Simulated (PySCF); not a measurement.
## Dy(HCOO)3: from a saddle point downhill

PySCF 2.14.0, RKS PBE0, Dy lcecp-1-SVP with ECP55, O def2-SVP, C def2-SVP, H def2-SVP; non-relativistic Hamiltonian with scalar-relativistic core potentials where named; density fitting; no spin-orbit coupling. Relaxed within the symmetry of its start, the geometry (D3h) is

```xyz
13

Dy    0.0000    0.0000    0.0000
O     2.0529    0.0000    1.0981
O     2.0529    0.0000   -1.0981
C     2.6715    0.0000    0.0000
H     3.7815    0.0000    0.0000
O    -1.0264    1.7778    1.0981
O    -1.0264    1.7778   -1.0981
C    -1.3358    2.3136    0.0000
H    -1.8907    3.2748    0.0000
O    -1.0264   -1.7779    1.0981
O    -1.0264   -1.7779   -1.0981
C    -1.3358   -2.3136    0.0000
H    -1.8907   -3.2749    0.0000
```

and its lowest harmonic modes are -65, 19, 19, 57, 73, 73 cm⁻¹ (negative: unstable). It was moved along the lowest mode and relaxed again, within the group D3 that the move left.

(1) Where does it end, and how much lower?

(2) How do the contacts change?

(3) Is the end a minimum?

An lcecp potential fixes the number of 4f electrons, so in runs with it no electron can move into or out of that shell.

State: singlet in the valence, with the 4f electrons in the core potential.

## Answers

(1) In D3, 0.012 eV lower, after 4 steps:
```xyz
13

Dy    0.0000    0.0000    0.0000
O     2.0522    0.2417    1.0710
O     2.0522   -0.2417   -1.0710
C     2.6710    0.0000    0.0000
H     3.7809    0.0000    0.0000
O    -1.2354    1.6564    1.0710
O    -0.8168    1.8981   -1.0710
C    -1.3355    2.3132    0.0000
H    -1.8905    3.2744    0.0000
O    -0.8168   -1.8981    1.0710
O    -1.2354   -1.6564   -1.0710
C    -1.3355   -2.3132    0.0000
H    -1.8905   -3.2744    0.0000
```

(2) 
```csv
contact,saddle (Å),end (Å)
Dy1–O2 (HCOO),2.328,2.327
Dy1–O6 (HCOO),2.328,2.327
Dy1–O10 (HCOO),2.328,2.327
Dy1–O3 (HCOO),2.328,2.327
Dy1–O7 (HCOO),2.328,2.327
```


(3) Yes; lowest modes 61, 62, 64, 64, 75, 75 cm⁻¹.

Run times: 4 timed runs behind this (inputs of 13 atoms) took 24 to 83 s of wall time each, on 4 threads of AMD EPYC 9R45 (Zen 5). The hosts were shared, so the times are rough.
